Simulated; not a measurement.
A set of 12 reactions (substitution), with CCSD(T)/CBS values in kJ/mol:

| reaction | ΔE |
| --- | --- |
| `CBOC=[Se]` + `PS` → `PSC=[Se]` + `CBO` | -47.7 |
| `C=CCC=C` + `O[Si](O)(O)O` → `C=CO[Si](O)(O)O` + `C=CC` | 39.9 |
| `CNB(S)C=O` + `[NH2][GeH3]` → `O=C[NH][GeH3]` + `CNBS` | -50.2 |
| `CC(C)(C)[NH][Sn]([Cl])([Cl])[Cl]` + `O=COCO` → `COCOC=O` + `CC(C)[NH][Sn]([Cl])([Cl])[Cl]` | 71.0 |
| `C[CH2][SbH2]` + `FB[SeH]` → `CC[Se]BF` + `[SbH3]` | 11.5 |
| `CCCCC` + `[CH3][Al]([OH])[OH]` → `C[O][Al]([CH3])[OH]` + `CCCC` | 60.3 |
| `C#CC(=N)S` + `C[SiH2]SS` → `C#CSS[SiH2]C` + `N=CS` | 16.3 |
| `COCC=O` + `[OH][SnH3]` → `O=C[O][SnH3]` + `COC` | -76.8 |
| `C=[C]([AlH2])[SnH3]` + NH₃ → `C=[C](N)[AlH2]` + `[SnH4]` | 42.8 |
| `CC1=C[SiH2]1` + HBr → `BrC1=C[SiH2]1` + CH₄ | 12.5 |
| `O=C[SiH2]CS` + H₂Te → `O=C[TeH]` + `[SiH3]CS` | -11.9 |
| `CC[Si]F` + `NCN` → `CCNCN` + `F[SiH]` | 70.4 |

Calculated with an electronic-structure code (gas phase, PBE0-D4/def2-TZVP geometries, no zero-point term in ΔE). CCSD(T)/CBS adds triple-zeta CCSD(T) − MP2 to the extrapolated MP2 energy (def2 sets, frozen cores). This one scheme is used for every species. DFT in def2-TZVPP. B3LYP here is the variant with VWN-RPA as its local correlation; programs differ in this. def2 core potentials past Kr. For Br, Ge, Sb, Se, Sn, Te outer-core shells are correlated without core-valence functions, which leaves a few kJ/mol of doubt a bond. Scalar relativity is left out up to krypton. One conformer a species, not always the lowest.

(1) Give the mean, mean absolute and largest difference (level minus CCSD(T)/CBS, kJ/mol) for: PBE-D4, ωB97X-V, B2PLYP, PBE, r2SCAN, B3LYP, HF/def2-TZVPP, MP2/def2-TZVPP, SCS-MP2/def2-TZVPP, CCSD/def2-TZVPP, CCSD(T)/def2-TZVPP, HF/def2-QZVPP, SCS-MP2/def2-QZVPP, CCSD/CBS(def2). (Estimate.)

The largest T1 diagnostic in the set is 0.017, for `CBOC=[Se]` (customary mark 0.02).

CCSD(T)/CBS is a level of theory with its own doubt, and the functionals carry their triple-zeta basis error, so these figures describe this set and don't rank the functionals.

Results:

(1) Computed: 
```csv
level,mean,mean absolute,largest
PBE-D4,-8.8,9.5,-26.8
ωB97X-V,-4.4,7.6,-20.7
B2PLYP,-6.4,6.6,-16.4
PBE,-9.8,10.8,-30.1
r2SCAN,-8.4,9.5,-25.4
B3LYP,-9.1,9.6,-26.8
HF/def2-TZVPP,-5.6,12.7,-28.6
MP2/def2-TZVPP,-1.5,3.7,-8.9
SCS-MP2/def2-TZVPP,-2.6,2.7,-5.0
CCSD/def2-TZVPP,-1.1,4.0,-6.6
CCSD(T)/def2-TZVPP,-1.7,2.5,-4.9
HF/def2-QZVPP,-5.6,12.7,-29.1
SCS-MP2/def2-QZVPP,-1.6,2.1,-4.4
CCSD/CBS(def2),0.6,2.1,4.0
```

Wall times of runs on species here (2 to 19 atoms): PBE-D4/def2-TZVPP single point (48 runs), 0.3 to 6.5 s each on 2 to 6 threads, plus one NVIDIA H100 GPU for 5 of the runs; wB97X-V/def2-TZVPP single point (48 runs), 0.75 to 15 s each on 2 to 6 threads, plus one NVIDIA H100 GPU for 5 of the runs; PBE0-D4/def2-TZVP relaxation (48 runs), 0.85 to 68 s each on 2 to 6 threads, plus one NVIDIA H100 GPU for 5 of the runs; PBE0-D4/def2-TZVP vibrational analysis (37 runs), 1.5 s to 4.2 min each on 2 to 4 threads, plus one NVIDIA H100 GPU for one of the runs. They ran on various AMD EPYC, Arm Neoverse and Intel Xeon processors (where recorded). Some hosts and some GPUs were shared with other jobs. The program was a development build.
